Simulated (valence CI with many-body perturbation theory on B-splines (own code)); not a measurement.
# Energy levels of Sg56+

Method: relativistic CI+MBPT: four valence electrons over a frozen Dirac-Fock core [Kr] 4d10, a basis of 7 s, 7 p, 7 d, 7 f, 4 g, 2 h functions for each j, with the one-electron correlation potential Σ1 (screened to all orders), the two-electron term Σ2, the three-electron term Σ3, Breit, model QED; selected single and double excitations, second order for the rest, scaled by the run's own slope (own B-spline code, finite nucleus).

The last digits are not significant, and no measured levels were compared; by estimate large intervals hold to a few tenths of a per cent, small ones and those within an open d or f shell to about a per cent. The list stops below the first excitations out of the core. The start configuration was taken from a lighter ion of the sequence.

Levels 46 to 90 of 107, with energies above the lowest level, (4f5/2^4) J=4. "Leading %" is the weight of the configuration and term that name the level; weights of strongly mixed levels are sums over their largest components and can fall short. In the jj column 3d3/2^4 stands for four electrons in 3d with j = 3/2. Lifetimes count E1, E2, E3, M1 and M2 decay at the calculated energies, and are blank where another channel may lead or the interval is too uncertain; long ones can be off by a factor of two.

```csv
No.,Configuration,Term,J,E (cm⁻¹),Leading %,g,Lifetime,Second component,Leading jj
46,4f⁴,⁵D,2,638780,51,1.246,2.13 μs,17 % 4f⁴ ¹D,4f5/2^2 4f7/2^2 (95 %)
47,4f⁴,³H,5,639760,34,1.101,,18 % 4f⁴ ³G,4f5/2^2 4f7/2^2 (90 %)
48,4f⁴,³G,4,643590,52,0.990,5.03 μs,24 % 4f⁴ ³H,4f5/2^2 4f7/2^2 (97 %)
49,4f⁴,³F,3,645340,44,1.033,,32 % 4f⁴ ³G,4f5/2^2 4f7/2^2 (93 %)
50,4f⁴,⁵D,3,648050,27,1.096,,26 % 4f⁴ ³G,4f5/2^2 4f7/2^2 (95 %)
51,4f⁴,¹L,8,652400,53,1.043,17.5 μs,44 % 4f⁴ ³K,4f5/2^2 4f7/2^2 (99 %)
52,4f⁴,⁵D,0,662060,57,,1.31 μs,27 % 4f⁴ ¹S,4f5/2^2 4f7/2^2 (96 %)
53,4f⁴,³K,7,665240,55,1.061,,42 % 4f⁴ ³I,4f5/2^2 4f7/2^2 (99 %)
54,4f⁴,³H,5,690740,42,1.010,,20 % 4f⁴ ³I,4f5/2^2 4f7/2^2 (92 %)
55,4f⁴,³G,3,695130,36,1.019,,25 % 4f⁴ ³D,4f5/2^2 4f7/2^2 (94 %)
56,4f⁴,¹I,6,695670,47,1.026,18.0 μs,30 % 4f⁴ ³I,4f5/2^2 4f7/2^2 (96 %)
57,4f⁴,³G,4,704130,31,1.037,5.52 μs,26 % 4f⁴ ³F,4f5/2^2 4f7/2^2 (94 %)
58,4f⁴,³P,2,708330,34,1.111,,26 % 4f⁴ ³F,4f5/2^2 4f7/2^2 (92 %)
59,4f⁴,³P,1,722210,47,1.099,2.52 μs,38 % 4f⁴ ³D,4f5/2^2 4f7/2^2 (93 %)
60,4f⁴,³K,7,751290,46,1.065,1.10 μs,42 % 4f⁴ ⁵I,4f5/2 4f7/2^3 (97 %)
61,4f⁴,³H,4,754520,39,0.982,2.47 μs,21 % 4f⁴ ¹G,4f5/2^2 4f7/2^2 (83 %)
62,4f⁴,⁵I,8,768960,47,1.089,1.56 μs,24 % 4f⁴ ¹L,4f5/2 4f7/2^3 (95 %)
63,4f⁴,³F,2,769040,50,1.013,1.84 μs,29 % 4f⁴ ³P,4f5/2^2 4f7/2^2 (82 %)
64,4f⁴,³H,6,781920,62,1.139,,13 % 4f⁴ ⁵G,4f5/2^2 4f7/2^2 (78 %)
65,4f⁴,³G,4,807520,33,1.079,1.89 μs,20 % 4f⁴ ³F,4f5/2 4f7/2^3 (60 %)
66,4f⁴,³L,9,811170,73,1.075,2.63 μs,27 % 4f⁴ ³M,4f5/2 4f7/2^3 (100 %)
67,4f⁴,⁵F,5,814600,24,1.103,1.18 μs,23 % 4f⁴ ³I,4f5/2 4f7/2^3 (96 %)
68,4f⁴,³D,1,817610,56,0.700,1.28 μs,27 % 4f⁴ ³P,4f5/2 4f7/2^3 (99 %)
69,4f⁴,³F,3,820190,39,1.188,1.49 μs,36 % 4f⁴ ³D,4f5/2 4f7/2^3 (98 %)
70,4f⁴,¹G,4,823680,26,1.061,2.34 μs,23 % 4f⁴ ³H,4f5/2^2 4f7/2^2 (52 %)
71,4f⁴,³F,2,824770,36,1.247,1.53 μs,35 % 4f⁴ ³P,4f5/2 4f7/2^3 (88 %)
72,4f⁴,³H,6,828240,65,1.114,2.20 μs,15 % 4f⁴ ¹I,4f5/2 4f7/2^3 (77 %)
73,4f⁴,³I,7,844960,51,1.058,2.49 μs,35 % 4f⁴ ¹K,4f5/2 4f7/2^3 (98 %)
74,4f⁴,³M,10,849950,57,1.048,2.73 μs,42 % 4f⁴ ¹N,4f5/2 4f7/2^3 (98 %)
75,4f⁴,¹G,4,860320,45,1.064,1.76 μs,23 % 4f⁴ ³F,4f5/2 4f7/2^3 (94 %)
76,4f⁴,³H,5,868780,33,1.133,1.29 μs,24 % 4f⁴ ³G,4f5/2 4f7/2^3 (92 %)
77,4f⁴,³G,3,870720,39,0.939,1.07 μs,38 % 4f⁴ ³F,4f5/2 4f7/2^3 (95 %)
78,4f⁴,¹D,2,874510,47,1.003,2.74 μs,29 % 4f⁴ ³D,4f5/2 4f7/2^3 (76 %)
79,4f⁴,³H,6,875040,27,1.058,1.85 μs,25 % 4f⁴ ¹I,4f5/2 4f7/2^3 (96 %)
80,4f⁴,³G,5,880400,51,1.086,1.96 μs,30 % 4f⁴ ³H,4f5/2 4f7/2^3 (94 %)
81,4f⁴,¹I,6,882590,37,1.078,2.16 μs,28 % 4f⁴ ³H,4f5/2 4f7/2^3 (92 %)
82,4f⁴,¹G,4,890560,30,1.069,1.66 μs,29 % 4f⁴ ³H,4f5/2 4f7/2^3 (92 %)
83,4f⁴,³F,3,898410,40,1.162,1.37 μs,27 % 4f⁴ ⁵D,4f5/2 4f7/2^3 (96 %)
84,4f⁴,³K,8,907630,50,1.052,2.61 μs,44 % 4f⁴ ¹L,4f5/2 4f7/2^3 (98 %)
85,4f⁴,¹D,2,909020,44,1.093,,25 % 4f⁴ ³P,4f5/2^2 4f7/2^2 (59 %)
86,4f⁴,³I,7,924480,56,1.077,2.48 μs,30 % 4f⁴ ³K,4f5/2 4f7/2^3 (99 %)
87,4f⁴,³H,4,943220,50,0.990,1.71 μs,33 % 4f⁴ ³F,4f5/2 4f7/2^3 (83 %)
88,4f⁴,³P,0,952160,69,,,31 % 4f⁴ ¹S,4f5/2^2 4f7/2^2 (59 %)
89,4f⁴,³F,2,956670,49,1.022,1.38 μs,34 % 4f⁴ ³P,4f5/2 4f7/2^3 (92 %)
90,4f⁴,³D,1,957310,47,1.021,1.04 μs,33 % 4f⁴ ³P,4f5/2 4f7/2^3 (95 %)
```

Where two levels of one J and parity lie close, their mixing, g and order are uncertain.

The run behind this took 2.2 min of wall time on one thread of Intel Xeon at 2.3 GHz. The host was shared with other jobs.
